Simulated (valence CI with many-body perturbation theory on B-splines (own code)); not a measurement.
Level structure of Bh76+

Level of theory: configuration interaction combined with many-body perturbation theory (CI+MBPT): three valence electrons over a frozen Dirac-Fock core [Ar] 3d10, a basis of 11 s, 11 p, 9 d, 7 f, 5 g, 2 h, 1 i functions for each j, with the one-electron correlation potential Σ1 (screened to all orders), the two-electron term Σ2, the three-electron term Σ3, Breit, model QED; selected single and double excitations, second order for the rest (own B-spline code, finite nucleus).

No measured spectrum was set against this ion. As an estimate, large intervals hold to a few tenths of a per cent, small ones and those within an open d or f shell to about a per cent.

Levels 1 to 45 of 71, with energies above the lowest level, (4s^2 4p1/2) J=1/2. "Leading %" is the weight of the configuration and term that name the level; weights of strongly mixed levels are sums over their largest components and can fall short. In the jj column 3d3/2^4 stands for four electrons in 3d with j = 3/2. Lifetimes count E1, E2, E3, M1 and M2 decay at the calculated energies, and are blank where another channel may lead or the interval is too uncertain; long ones can be off by a factor of two.

| No. | Configuration | Term | J | E (Ry) | Leading % | Lifetime | Second component | g | Leading jj |
| --- | --- | --- | --- | --- | --- | --- | --- | --- | --- |
| 1 | 4s²4p | ²P° | 1/2 | 0.00 | 100 |  |  | 0.646 | 4s^2 4p1/2 (100 %) |
| 2 | 4s4p² | ⁴P | 1/2 | 14.41 | 48 | 8.97 ps | 32 % 4s4p² ²S | 2.030 | 4s 4p1/2^2 (100 %) |
| 3 | 4s²4p | ²P° | 3/2 | 54.14 | 100 | 194 ps |  | 1.321 | 4s^2 4p3/2 (100 %) |
| 4 | 4s4p² | ⁴P | 3/2 | 66.71 | 87 | 4.35 ps | 10 % 4s4p² ²D | 1.613 | 4s 4p1/2 4p3/2 (100 %) |
| 5 | 4s4p² | ²D | 5/2 | 67.83 | 65 | 20.7 ps | 35 % 4s4p² ⁴P | 1.324 | 4s 4p1/2 4p3/2 (99 %) |
| 6 | 4s4p² | ²D | 3/2 | 69.20 | 55 | 82.9 fs | 38 % 4s4p² ²P | 1.014 | 4s 4p1/2 4p3/2 (95 %) |
| 7 | 4s4p² | ²P | 1/2 | 69.42 | 68 | 47.5 fs | 32 % 4s4p² ⁴P | 1.301 | 4s 4p1/2 4p3/2 (100 %) |
| 8 | 4s²4d | ²D | 3/2 | 75.32 | 95 | 36.7 fs |  | 0.797 | 4s^2 4d3/2 (95 %) |
| 9 | 4p³ | ²P° | 3/2 | 83.53 | 46 | 120 fs | 26 % 4p³ ²D° | 1.305 | 4p1/2^2 4p3/2 (94 %) |
| 10 | 4s²4d | ²D | 5/2 | 85.23 | 99 | 546 fs |  | 1.190 | 4s^2 4d5/2 (99 %) |
| 11 | 4s4p4d | ⁴F° | 3/2 | 86.80 | 75 | 1.14 ps | 19 % 4s4p4d ²D° | 0.514 | 4s 4p1/2 4d3/2 (98 %) |
| 12 | 4s4p4d | ⁴F° | 5/2 | 87.89 | 38 | 8.04 ps | 36 % 4s4p4d ²F° | 1.008 | 4s 4p1/2 4d3/2 (99 %) |
| 13 | 4s4p4d | ⁴D° | 1/2 | 89.50 | 53 | 40.1 fs | 41 % 4s4p4d ²P° | 0.423 | 4s 4p1/2 4d3/2 (100 %) |
| 14 | 4s4p4d | ²P° | 3/2 | 89.85 | 32 | 32.4 fs | 27 % 4s4p4d ⁴D° | 1.233 | 4s 4p1/2 4d3/2 (96 %) |
| 15 | 4s4p4d | ⁴P° | 5/2 | 97.93 | 38 | 566 fs | 32 % 4s4p4d ⁴D° | 1.352 | 4s 4p1/2 4d5/2 (100 %) |
| 16 | 4s4p4d | ²F° | 7/2 | 98.83 | 41 | 650 fs | 36 % 4s4p4d ⁴F° | 1.228 | 4s 4p1/2 4d5/2 (99 %) |
| 17 | 4s4p4d | ²F° | 5/2 | 99.54 | 50 | 590 fs | 24 % 4s4p4d ²D° | 1.032 | 4s 4p1/2 4d5/2 (99 %) |
| 18 | 4s4p4d | ²P° | 3/2 | 99.72 | 40 | 376 fs | 31 % 4s4p4d ²D° | 1.119 | 4s 4p1/2 4d5/2 (98 %) |
| 19 | 4p²4d | ²D | 3/2 | 103.23 | 43 | 2.61 ps | 32 % 4p²4d ⁴F | 0.781 | 4p1/2^2 4d3/2 (99 %) |
| 20 | 4s²4f | ²F° | 5/2 | 106.42 | 99 | 865 fs |  | 0.846 | 4s^2 4f5/2 (99 %) |
| 21 | 4s²4f | ²F° | 7/2 | 109.71 | 98 | 1.49 ps |  | 1.133 | 4s^2 4f7/2 (98 %) |
| 22 | 4p²4d | ²D | 5/2 | 114.21 | 36 | 578 fs | 18 % 4p²4d ⁴D | 1.185 | 4p1/2^2 4d5/2 (97 %) |
| 23 | 4s4p4f | ⁴G | 5/2 | 118.96 | 66 | 744 fs | 12 % 4s4p4f ⁴F | 0.703 | 4s 4p1/2 4f5/2 (99 %) |
| 24 | 4s4p4f | ⁴G | 7/2 | 119.91 | 37 | 815 fs | 35 % 4s4p4f ²G | 0.989 | 4s 4p1/2 4f5/2 (99 %) |
| 25 | 4s4p4f | ²D | 5/2 | 120.35 | 27 | 619 fs | 22 % 4s4p4f ²F | 1.092 | 4s 4p1/2 4f5/2 (88 %) |
| 26 | 4s4p4f | ⁴F | 3/2 | 120.48 | 46 | 549 fs | 41 % 4s4p4f ²D | 0.656 | 4s 4p1/2 4f5/2 (98 %) |
| 27 | 4s4p² | ⁴P | 5/2 | 121.57 | 57 | 206 fs | 32 % 4s4p² ²D | 1.406 | 4s 4p3/2^2 (89 %) |
| 28 | 4s4p4f | ⁴D | 7/2 | 122.48 | 38 | 1.62 ps | 27 % 4s4p4f ⁴F | 1.220 | 4s 4p1/2 4f7/2 (100 %) |
| 29 | 4s4p4f | ²G | 9/2 | 123.43 | 41 | 1.75 ps | 32 % 4s4p4f ⁴G | 1.176 | 4s 4p1/2 4f7/2 (100 %) |
| 30 | 4s4p² | ²S | 1/2 | 123.50 | 67 | 66.3 fs | 20 % 4s4p² ⁴P | 1.960 | 4s 4p3/2^2 (100 %) |
| 31 | 4s4p4f | ²G | 7/2 | 123.73 | 44 | 1.49 ps | 27 % 4s4p4f ²F | 1.050 | 4s 4p1/2 4f7/2 (99 %) |
| 32 | 4s4p² | ²P | 3/2 | 123.90 | 57 | 32.5 fs | 32 % 4s4p² ²D | 1.182 | 4s 4p3/2^2 (98 %) |
| 33 | 4s4p4f | ²D | 5/2 | 123.93 | 42 | 1.17 ps | 30 % 4s4p4f ²F | 1.066 | 4s 4p1/2 4f7/2 (96 %) |
| 34 | 4p²4f | ²F° | 5/2 | 135.15 | 40 | 483 fs | 28 % 4p²4f ⁴G° | 0.853 | 4p1/2^2 4f5/2 (97 %) |
| 35 | 4p³ | ⁴S° | 3/2 | 137.08 | 54 | 35.8 fs | 44 % 4p³ ²D° | 1.447 | 4p1/2 4p3/2^2 (98 %) |
| 36 | 4p³ | ²D° | 5/2 | 137.29 | 89 | 53.8 fs |  | 1.171 | 4p1/2 4p3/2^2 (89 %) |
| 37 | 4p³ | ²P° | 1/2 | 138.25 | 94 | 44.1 fs |  | 0.654 | 4p1/2 4p3/2^2 (94 %) |
| 38 | 4p²4f | ²F° | 7/2 | 138.73 | 38 | 1.20 ps | 17 % 4p²4f ⁴F° | 1.132 | 4p1/2^2 4f7/2 (100 %) |
| 39 | 4s4p4d | ⁴D° | 3/2 | 142.01 | 45 | 48.9 fs | 34 % 4s4p4d ⁴P° | 1.266 | 4s 4p3/2 4d3/2 (100 %) |
| 40 | 4s4p4d | ⁴P° | 1/2 | 142.04 | 82 | 55.2 fs | 15 % 4s4p4d ⁴D° | 2.195 | 4s 4p3/2 4d3/2 (99 %) |
| 41 | 4s4p4d | ⁴D° | 5/2 | 142.10 | 42 | 41.6 fs | 25 % 4s4p4d ⁴F° | 1.217 | 4s 4p3/2 4d3/2 (95 %) |
| 42 | 4s4p4d | ²F° | 7/2 | 142.58 | 45 | 54.7 fs | 42 % 4s4p4d ⁴F° | 1.205 | 4s 4p3/2 4d3/2 (98 %) |
| 43 | 4s4p4d | ²D° | 3/2 | 144.09 | 59 | 25.5 fs | 17 % 4s4p4d ⁴P° | 0.981 | 4s 4p3/2 4d3/2 (97 %) |
| 44 | 4s4p4d | ²F° | 5/2 | 144.56 | 64 | 22.5 fs | 16 % 4s4p4d ²D° | 0.954 | 4s 4p3/2 4d3/2 (97 %) |
| 45 | 4s4p4d | ²P° | 1/2 | 144.76 | 69 | 22.1 fs | 23 % 4s4p4d ⁴D° | 0.582 | 4s 4p3/2 4d3/2 (95 %) |

The ionisation energy to 4s² ¹S0 of the next ion comes out as 6759.6 eV (NIST: 6760 ± 110 eV (theoretical)). All 71 levels together are meant to be complete up to 169.51 Ry.

Timing: the calculation behind this took 97 s on one thread of Arm Neoverse V2. The host was shared, so the time is rough.
